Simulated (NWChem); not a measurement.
CH₄O₂Si; SMILES O=C[SiH2]O

```xyz
8

O     -0.5526     1.7092     0.0000
C      0.5415     1.1629     0.0000
Si     0.5364    -0.7703     0.0000
O     -1.0858    -1.1050     0.0000
H      1.4620     1.7913     0.0000
H      1.2358    -1.2756    -1.2106
H      1.2358    -1.2756     1.2106
H     -1.5847    -0.2660     0.0000
```
Atoms are numbered in this order, from 1.

Computed with NWChem. The geometry was optimised at B3LYP/6-31G* (spherical d). Hybrids' shares of exact exchange are those that their runs print; pure functionals count as 0. The functionals differ in more than this share.

```
row                     share of exact exchange  highest occupied level (eV)
----------------------  -----------------------  ---------------------------
PBE/def2-TZVP                              0.00                        -6.03
BLYP/def2-TZVP                             0.00                        -5.95
B3LYP/def2-TZVP                            0.20                     withheld
PW6B95/def2-TZVP                           0.28                        -7.65
Hartree-Fock/def2-TZVP                     1.00                       -11.22
```

Q: Fit a straight line of the last column on the one before it, predict the withheld value, and compare with the run.

A: 
1. Means of the 4 shown rows: x = 0.320, y = -7.713. Slope Σ(x − x̄)(y − ȳ)/Σ(x − x̄)² = -3.490/0.6688 = -5.218; intercept -6.043.
2. The shown rows scatter about the line by 0.089 (root mean square); the largest residual is -0.15, at PW6B95/def2-TZVP.
3. At x = 0.20 (B3LYP/def2-TZVP; inside the shown range) the line gives -7.09.
4. The run gives -7.29, -0.20 from the line, 2.2 times the scatter.
